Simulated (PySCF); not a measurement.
Screening by computed properties: pick the candidate that meets the target.

Species are written as SMILES; each is one conformer at its optimised geometry, gas phase, non-relativistic unless stated; the electronic structure was computed with PySCF and density fitting.

Dipoles, sizes and rotational constants follow the conformer. The torsions of the flexible species, by atom-mapped SMILES:
- `[SiH3:1][CH2:2][O:3][C:4]1([O:5][SiH3:6])[CH2:7][SiH2:8][CH2:9]1`: Si1–C2–O3–C4 163°, C2–O3–C4–O5 -61°, O3–C4–O5–Si6 -54°
- `[CH3:1][CH2:2][O:3][Si@@H:4]1[SiH2:5][SiH2:6][Si@H:7]1[C:8]#[N:9]`: C1–C2–O3–Si4 161°, C2–O3–Si4–Si5 -70°
- `[CH2:1]=[CH:2][Si@:3]([OH:4])([C:5]#[N:6])[SiH:7]([SiH3:8])[SiH3:9]`: C1–C2–Si3–O4 -20°, C2–Si3–Si7–Si8 93°, H–O4–Si3–C2 -48°
- `[Cl:1][SiH2:2][SiH2:3][c:4]1[cH:5][cH:6][cH:7][cH:8][n:9]1`: Cl1–Si2–Si3–C4 179°, Si2–Si3–C4–C5 -179°
- `[CH2:1]=[CH:2][CH2:3][C@H:4]([CH2:5][Cl:6])[Si:7]([Cl:8])([Cl:9])[Cl:10]`: C1–C2–C3–C4 116°, C2–C3–C4–C5 69°, C3–C4–C5–Cl6 62°, C3–C4–Si7–Cl8 -45°
- `[N:1]#[C:2][CH2:3][C@@H:4]([CH2:5][Cl:6])[SiH2:7][SiH3:8]`: C2–C3–C4–C5 -63°, C3–C4–C5–Cl6 179°, C3–C4–Si7–Si8 158°

Problem. Wanted: dipole moment between 3.7 D and 5 D (PBE0/pcSseg-1) and HOMO–LUMO gap below 6.5 eV (PBE0/pcSseg-1), at GFN2-xTB geometries. Which candidate meets both?
A. `C([Si@@](C=C)([SiH]([SiH3])[SiH3])O)#N`
B. `O([SiH3])C1(C[SiH2]C1)OC[SiH3]`
C. `N#CC[C@@H](CCl)[SiH2][SiH3]`
D. `Cl[SiH2][SiH2]c1ccccn1`
E. `C=CC[C@H](CCl)[Si](Cl)(Cl)Cl`
F. `CCO[Si@@H]1[SiH2][SiH2][Si@H]1C#N`

Solution. D. Computed values:
| species | dipole moment | HOMO–LUMO gap |
| --- | --- | --- |
| O([SiH3])C1(C[SiH2]C1)OC[SiH3] | 0.54 D | 8.28 eV |
| C=CC[C@H](CCl)[Si](Cl)(Cl)Cl | 0.70 D | 7.55 eV |
| N#CC[C@@H](CCl)[SiH2][SiH3] | 3.50 D | 8.09 eV |
| C([Si@@](C=C)([SiH]([SiH3])[SiH3])O)#N | 3.91 D | 6.62 eV |
| Cl[SiH2][SiH2]c1ccccn1 | 4.69 D | 6.39 eV |
| CCO[Si@@H]1[SiH2][SiH2][Si@H]1C#N | 5.11 D | 5.55 eV |

Timing: 6 timed runs behind this (PBE0/pcSseg-1 NMR shielding; inputs of 17 to 23 atoms) took 65 s to 2.1 min of wall time each (median 95 s), on one thread of Arm Neoverse N1 or Arm Neoverse V2. The hosts were shared with other jobs.
